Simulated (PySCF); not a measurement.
Compound: Ir(CO)4, C4IrO4 (doublet state).
Bonds: Ir1–C2, Ir1–C4, Ir1–C6, Ir1–C8, C2–O3, C4–O5, C6–O7, C8–O9.

Method used: PBE0-D3(BJ)/def2-SVP geometry optimisation, gas phase, def2 core potentials past Kr (PySCF 2.14.0).

Problem. How far are the bound atoms from Ir1?

Solution. 4 atoms: C6 1.937 Å, C8 1.937 Å, C4 1.937 Å, C2 1.938 Å. The nearest atom not counted as bound is O7, at 3.08 Å (others tie with it).

Problem. List the angles at Ir1.

Solution. 
```
    angle  degrees  distance of the outer atoms (Å)
C6–Ir1–C8    179.9                             3.87
C2–Ir1–C4    179.9                             3.88
C2–Ir1–C6     90.3                             2.75
C4–Ir1–C8     90.2                             2.74
C2–Ir1–C8     89.8                             2.73
C4–Ir1–C6     89.7                             2.73
```

Problem. What is the shape at Ir1?

Solution. Square planar: angles from 89.7° to 179.9°; τ4 = (360° − α − β)/141° = 0.00 with α and β the two widest (0 for a square, 1 for a tetrahedron).

Problem. What are the other bond lengths?

Solution. C2–O3 and 3 like bonds 1.143 Å.

Problem. Give some angles away from the centre.

Solution. Ir1–C2–O3 179.9°.

Point group: D4h (tolerance 0.08 Å). Charge 0, doublet. ⟨S²⟩ = 0.758 (exact for a doublet: 0.75). Not checked by PBE0-D3(BJ)/def2-SVP frequencies.

For an open-shell metal species like this, the optimisation's SCF solution wasn't tested for stability and no frequencies at its level were run, so a lower state or another shape may exist.

Time and hardware: the PBE0-D3(BJ)/def2-SVP geometry optimisation behind this (9 atoms in its input) needed 64 s of wall time on one thread (processor not recorded).
